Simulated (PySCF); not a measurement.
The PySCF input:
```python
from pyscf import gto, scf

mol = gto.Mole()
mol.atom = '''
    I    -0.94723538    2.28003592   -0.77528747
    Ge    0.00000000   -0.00000000    0.00000000
    I    -1.76682607   -1.84844508   -0.39807758
    I     0.57370712    0.11642246    2.52075292
    I     2.14035434   -0.54801330   -1.34738787
'''
mol.basis = 'def2-svp'
mol.ecp = {'I': 'def2-svp'}
mol.charge = 1
mol.spin = 1
mol.verbose = 4
mol.build()

mf = scf.UHF(mol)
mf = mf.density_fit(auxbasis='def2-universal-jkfit')
mf.kernel()
```

What does this run give for the total energy, <S^2>, nuclear repulsion energy, number of basis functions, HOMO energy, Mulliken (on the basis functions themselves) charges in atom order?


| Property | Result |
|---|---|
| total energy | -3261.522435 Ha |
| <S^2> | 0.844 |
| nuclear repulsion energy | 1123.9387 Eh |
| number of basis functions | 136 |
| HOMO energy | -13.97 eV |
| Mulliken (on the basis functions themselves) charges in atom order | I1 0.04, Ge2 0.33, I3 0.30, I4 0.04, I5 0.30 |

These values belong to the state on which the SCF converged, which isn't shown to be the lowest. The input geometry is a regular tetrahedron, not relaxed at this level, so the unequal iodine charges come from a UHF solution that breaks the symmetry, not from unequal bonds.
